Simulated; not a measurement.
Reactions of C$_{2}$H$_{8}$OSSi (`CO[SiH2]SC`).

Isolated molecules relaxed with PBE0-D4/def2-TZVP; ΔE leaves out vibrations. CCSD(T)/CBS is the MP2 limit (def2-TZVPP, def2-QZVPP) plus CCSD(T) − MP2 in def2-TZVPP, frozen cores. This one scheme is used for every species, atoms too. DFT in def2-TZVPP. No spin–orbit coupling; open shells (•) take unrestricted orbitals. Spin–orbit coupling would lower the free atoms: a little for C, O, S, Si. def2 core potentials past Kr. For Se, Sn outer-core shells are correlated without core-valence functions, so the limit isn't a true one: a few kJ/mol of doubt a bond, and 10 to 20 or more in all where bonds break to atoms. Scalar relativity is left out up to krypton. Each species was taken in one conformer, which may not be the lowest.

| reaction | r2SCAN-D4 (kcal/mol) | HF/CBS(def2) (kcal/mol) |
| --- | --- | --- |
| `CO[SiH2]SC` + H₂S → `CS[SiH2]S` + CH₃OH | 8.4 | 12.3 |
| `CO[SiH2]SC` + `BO` → `BO[SiH2]SC` + CH₃OH | 3.5 | 1.6 |
| `CO[SiH2]SC` + `C[S][Sn][SH]` → `C[S][Sn][S]C` + `CO[SiH2]S` | 7.7 | 8.4 |
| `CO[SiH2]SC` + `CC(=O)O` → `CO[SiH2]OC(C)=O` + CH₃SH | -5.5 | -11.5 |
| `CO[SiH2]SC` + `S[SiH2]Cl` → `CO[SiH2]S[SiH2]Cl` + CH₃SH | -0.1 | 0.5 |
| `CO[SiH2]SC` → `CS[SiH3]` + `C=O` | 51.4 | 44.9 |
| `CO[SiH2]SC` + `FB(F)S` → `CSB(F)F` + `CS[SiH2]O` | -10.9 | -8.4 |
| `CO[SiH2]SC` + H₂Se → `CS[SiH2][SeH]` + CH₃OH | 8.7 | 12.6 |
| `CO[SiH2]SC` → CH₃SH + `CO[SiH]` | 63.7 | 56.4 |
| `CO[SiH2]SC` → 2 C• + 8 H• + O• + S• + Si• | 1123.7 | 829.2 |

Question: Give the CCSD(T)/CBS values in the same order. (Estimate.)

Answer: The calculation gave: 9.0, 2.9, 7.4, -6.9, -0.5, 50.3, -11.1, 8.4, 59.9, 1123.2 kcal/mol.

Largest T1 diagnostic: 0.016, for `C[S][Sn][SH]`.

Wall-clock times of runs on species here (3 to 15 atoms): PBE0-D4/def2-TZVPP single point (22 runs), 0.25 to 12 s each on 2 to 4 threads, plus one NVIDIA H100 GPU for 4 of the runs; PBE0-D4/def2-TZVP vibrational analysis (17 runs), 2.9 s to 3 min each on 2 to 4 threads, plus one NVIDIA H100 GPU for 4 of the runs. They ran on various AMD EPYC, Arm Neoverse and Intel Xeon processors (where recorded). Some hosts and some GPUs were shared with other jobs. The program was a development build.
